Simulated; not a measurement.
```yaml
crystal:
  periodic: [false, false, false]
  atoms:
    - {symbol: Fe, position_ang: [-0.126687, 0.127584, 0.003014]}
    - {symbol: O, position_ang: [-0.197381, 0.279871, 1.888575]}
    - {symbol: C, position_ang: [0.778561, 0.067387, 2.676088]}
    - {symbol: C, position_ang: [0.464481, 0.079602, 4.148859]}
    - {symbol: C, position_ang: [2.130547, -0.147948, 2.242288]}
    - {symbol: C, position_ang: [3.126512, -0.378234, 3.237437]}
    - {symbol: N, position_ang: [3.946518, -0.573700, 4.058223]}
    - {symbol: C, position_ang: [2.552090, -0.042081, 0.879967]}
    - {symbol: C, position_ang: [4.016449, -0.136328, 0.540300]}
    - {symbol: O, position_ang: [1.761279, 0.151573, -0.104214]}
    - {symbol: H, position_ang: [0.755906, -0.885009, 4.612340]}
    - {symbol: H, position_ang: [1.047090, 0.866914, 4.669341]}
    - {symbol: H, position_ang: [-0.616201, 0.253214, 4.294824]}
    - {symbol: H, position_ang: [4.445168, -1.083973, 0.924533]}
    - {symbol: H, position_ang: [4.146438, -0.080566, -0.554746]}
    - {symbol: H, position_ang: [4.583079, 0.684394, 1.025810]}
    - {symbol: O, position_ang: [-2.031502, -0.006004, 0.015850]}
    - {symbol: C, position_ang: [-2.866186, 0.949445, -0.076808]}
    - {symbol: C, position_ang: [-4.321823, 0.560954, -0.052286]}
    - {symbol: C, position_ang: [-2.507699, 2.330190, -0.196515]}
    - {symbol: C, position_ang: [-3.552580, 3.296149, -0.291362]}
    - {symbol: N, position_ang: [-4.414690, 4.093326, -0.369836]}
    - {symbol: C, position_ang: [-1.151360, 2.790296, -0.216736]}
    - {symbol: C, position_ang: [-0.871259, 4.266080, -0.334343]}
    - {symbol: O, position_ang: [-0.133726, 2.032280, -0.139224]}
    - {symbol: H, position_ang: [-4.828518, 1.023715, 0.819114]}
    - {symbol: H, position_ang: [-4.842194, 0.939674, -0.954984]}
    - {symbol: H, position_ang: [-4.412369, -0.537923, 0.004903]}
    - {symbol: H, position_ang: [-1.371852, 4.824772, 0.482030]}
    - {symbol: H, position_ang: [0.218284, 4.441472, -0.301274]}
    - {symbol: H, position_ang: [-1.285344, 4.661173, -1.284420]}
    - {symbol: O, position_ang: [-0.022774, -1.744992, 0.244810]}
    - {symbol: C, position_ang: [0.281389, -2.584265, -0.668452]}
    - {symbol: C, position_ang: [0.448657, -4.012841, -0.221366]}
    - {symbol: C, position_ang: [0.443186, -2.248356, -2.049341]}
    - {symbol: C, position_ang: [0.797546, -3.290975, -2.956508]}
    - {symbol: N, position_ang: [1.095014, -4.149030, -3.704536]}
    - {symbol: C, position_ang: [0.173491, -0.945762, -2.589945]}
    - {symbol: C, position_ang: [0.238966, -0.732196, -4.079299]}
    - {symbol: O, position_ang: [-0.148814, 0.065610, -1.888495]}
    - {symbol: H, position_ang: [-0.315614, -4.661112, -0.697252]}
    - {symbol: H, position_ang: [1.435670, -4.408070, -0.535864]}
    - {symbol: H, position_ang: [0.351006, -4.070260, 0.877005]}
    - {symbol: H, position_ang: [-0.476991, -1.397178, -4.604100]}
    - {symbol: H, position_ang: [0.011129, 0.323010, -4.311571]}
    - {symbol: H, position_ang: [1.247128, -0.991892, -4.461844]}
basis:
  gaussian: {orbitals: def2-SVP}
magnetization: {spin_polarized: false, initial_magnetization: 5}
hamiltonian: {xc: hf}
correlation: {method: sc_nevpt2, active_space: {window: {electrons: 5, orbitals: 5}, shells: [{species: Fe, l: d, shell: 3}], states: [{multiplicity: 6, weights: [1]}, {multiplicity: 4, weights: [1, 1, 1, 1, 1, 1, 1, 1, 1, 1, 1, 1]}, {multiplicity: 2, weights: [1, 1, 1, 1, 1, 1, 1, 1, 1]}]}}
scf: {omitted_lower_state_checks: [starts]}
```

```sh
$ dft run in.yaml --threads 2 --pin off --events-out ev --progress --plain --max-ram 22528MiB --backend cuda --devices 0, --max-vram 18GiB
```

**Question.** Does this run fit into the memory that it is given?

**Answer.** No. It has 499 basis functions, and the program plans for 26 GiB where 22 GiB are given.

The run behind this (46 atoms in its input) lasted 35 s of wall time on one NVIDIA H100 GPU, with 2 threads of AMD EPYC 7R13. The host and GPU were shared, and the program was a development build.
